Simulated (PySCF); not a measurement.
# Radial density of Th⁸⁶⁺ (thorium, charge +86)

BP86, [He] 2s2, closed-shell 1S. Computed with PySCF 2.14 in an even-tempered Gaussian basis (17 s from 77 bohr⁻², ratio 2.2; 8 p from 120 bohr⁻², ratio 2.4; 5 d from 350 bohr⁻², ratio 2.4; 5 f from 520 bohr⁻², ratio 2.4; 4 g from 780 bohr⁻², ratio 2.4), with no relativity, point nucleus.

| r (bohr) | 4πr²ρ (e/bohr) |
| --- | --- |
| 0.000266 | 0.4379 |
| 0.000448 | 1.199 |
| 0.000753 | 3.210 |
| 0.00127 | 8.280 |
| 0.00213 | 20.04 |
| 0.00358 | 43.56 |
| 0.00603 | 78.94 |
| 0.0101 | 104.7 |
| 0.0171 | 81.16 |
| 0.0287 | 31.24 |
| 0.0482 | 31.57 |
| 0.0811 | 23.21 |
| 0.136 | 1.866 |
| 0.230 | 0.006029 |

A non-relativistic calculation at this Z misses sizeable relativistic shifts.
